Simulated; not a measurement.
Species: Lr48+. Configuration: [Kr] 4d10 4f9. All-electron calculation, scalar-relativistic Kohn-Sham, PBEsol, spin-polarised, spherical densities, finite nucleus; open shells are filled with parallel spins first (spin-orbit coupling, left out, can overturn this in heavy ions); Fermi nuclear charge, rms radius 5.95 fm (estimated from 0.836 A^(1/3) + 0.57 fm). Program: a radial shooting solver on a logarithmic mesh with Libxc functionals.

Radial electron density D(r) = 4 pi r^2 rho(r):

```
   r/bohr * D(r) (the largest magnitude, 209, reaches the edge; | marks zero)
  0.00144 |               *
 0.001624 |                 *
 0.001816 |                   *
 0.002048 |                     *
 0.002309 |                        *
 0.002603 |                          *
 0.002935 |                             *
 0.003309 |                               *
 0.003731 |                                  *
 0.004207 |                                    *
 0.004743 |                                      *
 0.005348 |                                       *
 0.006029 |                                        *
 0.006798 |                                        *
 0.007665 |                                       *
 0.008642 |                                       *
 0.009744 |                                     *
  0.01099 |                                    *
  0.01239 |                                   *
  0.01397 |                                  *
  0.01575 |                                  *
  0.01775 |                                    *
  0.02002 |                                       *
  0.02239 |                                          *
  0.02525 |                                              *
  0.02846 |                                                  *
  0.03209 |                                                     *
  0.03618 |                                                      *
   0.0408 |                                                     *
    0.046 |                                                  *
  0.05186 |                                              *
  0.05848 |                                           *
  0.06593 |                                          *
  0.07434 |                                             *
  0.08382 |                                                *
   0.0945 |                                                   *
   0.1066 |                                                    *
   0.1201 |                                                *
   0.1355 |                                         *
   0.1527 |                                  *
   0.1722 |                              *
   0.1942 |                              *
   0.2189 |                                *
   0.2468 |                                 *
   0.2761 |                                *
   0.3113 |                          *
   0.3509 |                  *
   0.3957 |           *
   0.4461 |     *
    0.503 | *
   0.5672 |*
   0.6395 *
    0.721 *
   0.8129 *
   0.9166 *
```

D(r) has 4 maxima, at r = 0.00669, 0.0359, 0.102, 0.247 bohr, and minima at 0.0143, 0.0639, 0.185 bohr, inside which lie 1.80, 10.74, 30.42 electrons.

The run behind this needed 0.21 s of wall time on one thread (processor not recorded).
